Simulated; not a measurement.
C V, 2 electrons, occupied as 1s1 2p1 (not the ground configuration). All-electron calculation, scalar-relativistic Kohn-Sham, PBE, spin-unpolarised, spherical densities, finite nucleus; Fermi nuclear charge, rms radius 2.4702 fm. Program: a radial shooting solver on a logarithmic mesh with Libxc functionals.

Unscreened Slater integrals over Kohn-Sham orbitals (hartree).

integral     value
F0(2p,2p)  0.92367
F2(2p,2p)  0.44122
F0(2p,1s)   1.2556
G1(2p,1s)  0.21491
F0(1s,1s)   3.6824

Derived for the open shells (J is the average intra-shell exchange parameter used in DFT+U). 2p: J = F2/5 = 0.08824 hartree.

The run behind this needed 0.03 s on one thread (processor not recorded).
